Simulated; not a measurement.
A set of 12 reactions (ligand exchange), with CCSD(T)/CBS values in kJ/mol:

| reaction | ΔE |
| --- | --- |
| `CBN([SiH3])[SiH3]` + `OC=[Se]` → `CBOC=[Se]` + `[SiH3]N[SiH3]` | -8.0 |
| `C/C=C(\O)[SiH3]` + `[NH2][Mg][OH]` → `[NH2][Mg][O][SiH3]` + `C/C=C/O` | -131.1 |
| `O[SiH](O)C[SiH](O)Cl` + CH₃SH → `CS[SiH](O)O` + `C[SiH](O)Cl` | -30.2 |
| `O[SiH2][SiH](O)S` + `N[SiH2]N` → `N[SiH2]N[SiH2]O` + `O[SiH2]S` | -88.1 |
| `N[SiH](F)[SeH]` + `N[SiH2]S` → `N[SiH2]S[SiH](N)F` + H₂Se | -15.0 |
| `C#COC[SiH3]` + `NCS` → `[SiH3]NCS` + `C#COC` | -70.7 |
| `CB(C)BN` + `CNC` → `CN(C)BN` + `CBC` | -127.3 |
| `[GeH3][SiH2][GeH2][SiH2][GeH2][GeH3]` + `O[Si](F)(Cl)Cl` → `F[Si](Cl)(Cl)[O][GeH3]` + `[GeH3][SiH2][GeH2][SiH2][GeH3]` | -3.0 |
| `C#[C][Ga]([F])[Cl]` + HCl → `[F][Ga]([Cl])[Cl]` + `C#C` | -67.3 |
| `O[BH][SbH2]` + `[SiH3]N[SiH3]` → `OBN([SiH3])[SiH3]` + `[SbH3]` | -109.0 |
| `O[P](O)[GeH3]` + `CC#CO` → `CC#C[O][GeH3]` + `OPO` | -33.2 |
| `BC[O][AlH][Cl]` + `N=C=O` → `O=C=[N][AlH][Cl]` + `BCO` | -7.2 |

Calculated with an electronic-structure code (gas phase, PBE0-D4/def2-TZVP geometries, no zero-point term in ΔE). CCSD(T)/CBS adds triple-zeta CCSD(T) − MP2 to the extrapolated MP2 energy (def2 sets, frozen cores). This one scheme is used for every species. Double bonds are as drawn, so ΔE can hold a change between cis and trans. DFT in def2-TZVPP. B3LYP here is the variant with VWN-RPA as its local correlation; programs differ in this. Elements past krypton have def2 core potentials. For Ga, Ge, Mg, Sb, Se outer-core shells are correlated without core-valence functions, which leaves a few kJ/mol of doubt a bond. Scalar relativity is left out up to krypton. One conformer a species, not always the lowest. Close contacts that the SMILES don't draw, and that count in the energies: O···B 1.68 Å in `BCO`.

Give the mean, mean absolute and largest difference (level minus CCSD(T)/CBS, kJ/mol) for: PBE-D4, B3LYP-D4, ωB97X-V, B2PLYP, PBE, r2SCAN, PBE0, B3LYP, HF/def2-TZVPP, MP2/def2-TZVPP, CCSD/def2-TZVPP, MP2/def2-QZVPP, SCS-MP2/def2-QZVPP, MP2/CBS(def2). (Estimate.)

Computed: 
| level | mean | mean absolute | largest |
| --- | --- | --- | --- |
| PBE-D4 | 7.3 | 8.9 | 23.0 |
| B3LYP-D4 | 0.1 | 3.8 | 9.3 |
| ωB97X-V | -0.7 | 2.9 | -7.0 |
| B2PLYP | -2.8 | 3.5 | -7.9 |
| PBE | 6.6 | 8.9 | 21.8 |
| r2SCAN | 0.0 | 3.0 | 7.4 |
| PBE0 | 3.2 | 5.9 | 14.1 |
| B3LYP | -1.1 | 4.3 | -7.9 |
| HF/def2-TZVPP | -11.9 | 16.2 | -33.4 |
| MP2/def2-TZVPP | -3.5 | 4.4 | -10.3 |
| CCSD/def2-TZVPP | -2.5 | 3.0 | -8.1 |
| MP2/def2-QZVPP | -2.9 | 3.3 | -7.5 |
| SCS-MP2/def2-QZVPP | -4.7 | 4.8 | -13.8 |
| MP2/CBS(def2) | -2.1 | 2.9 | -7.0 |

The largest T1 diagnostic in the set is 0.018, for `N=C=O` (customary mark 0.02).

CCSD(T)/CBS is a level of theory with its own doubt, and the functionals carry their triple-zeta basis error, so these figures describe this set and don't rank the functionals.

Wall-clock times of runs on species here (2 to 20 atoms): PBE-D4/def2-TZVPP single point (47 runs), 0.25 to 11 s each on 2 to 6 threads, plus one NVIDIA H100 GPU for 6 of the runs; wB97X-V/def2-TZVPP single point (47 runs), 0.6 to 14 s each on 2 to 6 threads, plus one NVIDIA H100 GPU for 6 of the runs; MP2/def2-QZVPP single point (36 runs), 2.5 to 38 s each on 2 to 6 threads, plus one NVIDIA H100 GPU for 5 of the runs; PBE0-D4/def2-TZVP vibrational analysis (32 runs), 1.5 s to 3.5 min each on 2 to 4 threads, plus one NVIDIA H100 GPU for 2 of the runs. They ran on various AMD EPYC, Arm Neoverse and Intel Xeon processors (where recorded). Some hosts and some GPUs were shared, and the program was a development build.
